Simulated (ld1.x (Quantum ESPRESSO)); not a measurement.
**Pseudopotential generation for francium (Fr): TM, PBEsol, scalar-relativistic.**

```json
{"Element": "Fr (Z = 87)", "Generator": "ld1.x (Quantum ESPRESSO) 7.5", "Type": "norm-conserving Troullier–Martins (Kleinman–Bylander form)", "Functional": "PBEsol", "Relativity": "scalar-relativistic", "Frozen core": "[Xe] 4f14 5d10", "Valence charge": "9", "Reference configuration": "6s2 6p6 6d0 7s0 7p1", "Partial waves": "6s (bound): rc 2.00 bohr; 6p (bound): rc 2.25 bohr; 6d (bound, empty): rc 4.20 bohr", "Local potential": "all-electron potential smoothed inside 1.60 bohr (lloc = -2)", "Core correction": "a·sin(br)/r model core inside 1.80 bohr"}
```

Occupied shells without a wave of their own: 7p. They enter only through the test configuration that unscreens the potential, and ld1.x also counts them in the model core charge.

All-electron outer shells of the reference configuration (PBEsol, scalar-relativistic, ld1.x):

```
shell  level (eV)  outermost node (bohr)  outermost maximum (bohr)
   5p     -145.02                   0.44                      0.79
   5d      -59.13                   0.47                      0.90
   6s      -30.05                   0.88                      1.58
   6p      -13.71                   1.01                      1.93
   7s       -2.88                   2.11                      4.41
   7p       -1.26                   2.77                      7.18
   6d       -0.99                   1.28                      3.57
```

Problem. Is a potential produced?

Solution. No. ld1.x (Quantum ESPRESSO) 7.5 stopped with "run_pseudo: Errors in PS-KS equation": the pseudo-atom solver did not find the valence states with the expected number of nodes, which is the usual sign of a ghost state. Before that it printed "Warning: n=3, l=1 expected 1 nodes, found 0".

The calculation behind this lasted 0.58 s of wall time on one thread (processor not recorded).
